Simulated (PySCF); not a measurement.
Isomers of [C6H12N]+ (charge +1), one GFN2-xTB conformer each. Single-point energies are computed at PBE0/pcSseg-1 (PySCF, gas phase, no added dispersion term), electronic only.

```
                SMILES  GFN2-xTB relative energy (kJ/mol)
        C=CC[NH+]1CCC1                               52.9
           CCCCC#[N+]C                               12.1
       C#CC[N+](C)(C)C                               90.7
   C=C[C@H]1CCC[NH2+]1                                0.0
        C=CC[N+](=C)CC                               58.6
C1C[C@H](C2CC2)[NH2+]1                               41.2
       C=[N+](C)CC1CC1                               38.2
```

Conformers: `[CH2:1]=[CH:2][CH2:3][NH+:4]1[CH2:5][CH2:6][CH2:7]1` (charge +1) with C1–C2–C3–N4 123°, C2–C3–N4–C5 73°, C3–N4–C5–C6 134°, N4–C5–C6–C7 -11°, C5–C6–C7–N4 11°, C3–N4–C7–C6 -134°; `[CH3:1][CH2:2][CH2:3][CH2:4][C:5]#[N+:6][CH3:7]` (charge +1) with C1–C2–C3–C4 64°, C2–C3–C4–C5 179°; `[CH2:1]=[CH:2][C@H:3]1[CH2:4][CH2:5][CH2:6][NH2+:7]1` (charge +1) with C1–C2–C3–C4 -120°, C2–C3–C4–C5 133°, C3–C4–C5–C6 16°, C4–C5–C6–N7 -36°, C5–C6–N7–C3 44°; `[CH2:1]=[CH:2][CH2:3][N+:4](=[CH2:5])[CH2:6][CH3:7]` (charge +1) with C1–C2–C3–N4 -129°, C2–C3–N4–C5 -101°, C3–N4–C6–C7 -173°; `[CH2:1]1[CH2:2][C@H:3]([CH:4]2[CH2:5][CH2:6]2)[NH2+:7]1` (charge +1) with C2–C3–C4–C5 103°; `[CH2:1]=[N+:2]([CH3:3])[CH2:4][CH:5]1[CH2:6][CH2:7]1` (charge +1) with C1–N2–C4–C5 5°, N2–C4–C5–C6 -80°.

Q: What does PBE0/pcSseg-1 give for the same structures?

A: 
```json
{"SMILES": "C=C[C@H]1CCC[NH2+]1", "PBE0/pcSseg-1 E (Eh)": "-289.96211", "PBE0/pcSseg-1 (kJ/mol)": "0.0", "GFN2-xTB (kJ/mol)": "0.0", "point group": "C1"}
{"SMILES": "CCCCC#[N+]C", "PBE0/pcSseg-1 E (Eh)": "-289.94603", "PBE0/pcSseg-1 (kJ/mol)": "42.2", "GFN2-xTB (kJ/mol)": "12.1", "point group": "C1"}
{"SMILES": "C1C[C@H](C2CC2)[NH2+]1", "PBE0/pcSseg-1 E (Eh)": "-289.93646", "PBE0/pcSseg-1 (kJ/mol)": "67.3", "GFN2-xTB (kJ/mol)": "41.2", "point group": "C1"}
{"SMILES": "C=CC[N+](=C)CC", "PBE0/pcSseg-1 E (Eh)": "-289.93443", "PBE0/pcSseg-1 (kJ/mol)": "72.7", "GFN2-xTB (kJ/mol)": "58.6", "point group": "C1"}
{"SMILES": "C=[N+](C)CC1CC1", "PBE0/pcSseg-1 E (Eh)": "-289.93310", "PBE0/pcSseg-1 (kJ/mol)": "76.1", "GFN2-xTB (kJ/mol)": "38.2", "point group": "C1"}
{"SMILES": "C=CC[NH+]1CCC1", "PBE0/pcSseg-1 E (Eh)": "-289.93247", "PBE0/pcSseg-1 (kJ/mol)": "77.8", "GFN2-xTB (kJ/mol)": "52.9", "point group": "C1"}
{"SMILES": "C#CC[N+](C)(C)C", "PBE0/pcSseg-1 E (Eh)": "-289.89648", "PBE0/pcSseg-1 (kJ/mol)": "172.3", "GFN2-xTB (kJ/mol)": "90.7", "point group": "Cs"}
```

Both levels put the same isomer lowest; measured from each level's own lowest isomer, the values differ by up to 81.6 kJ/mol (C#CC[N+](C)(C)C: 90.7 against 172.3). As drawn, the lowest has an N–H bond, which the highest lacks. Neighbours under 21 kJ/mol apart (C1C[C@H](C2CC2)[NH2+]1 and C=CC[N+](=C)CC; C=CC[N+](=C)CC and C=[N+](C)CC1CC1; C=[N+](C)CC1CC1 and C=CC[NH+]1CCC1) can change places with a better method, another conformer or zero-point energy.

Q: Which frontier levels and rotational constants go with these structures?

A: 
```csv
SMILES,"HOMO (eV, PBE0/pcSseg-1)",LUMO (eV),"A, B, C (MHz)"
C=C[C@H]1CCC[NH2+]1,-12.12,-4.21,"5219, 1937, 1617"
CCCCC#[N+]C,-13.11,-5.65,"10051, 890.4, 868.6"
C1C[C@H](C2CC2)[NH2+]1,-12.60,-4.21,"6357, 1699, 1481"
C=CC[N+](=C)CC,-12.08,-6.91,"4643, 1585, 1317"
C=[N+](C)CC1CC1,-12.64,-6.89,"6269, 1561, 1363"
C=CC[NH+]1CCC1,-12.11,-4.36,"7856, 1378, 1259"
C#CC[N+](C)(C)C,-12.34,-4.12,"4677, 1780, 1765"
```

Cost: 7 timed runs behind this (PBE0/pcSseg-1 NMR shielding; inputs of 19 atoms) took 22 to 72 s of wall time each (median 25 s), on one thread of Arm Neoverse V2 or Intel Xeon Platinum 8488C (where recorded). Some hosts were shared, so the times are rough.
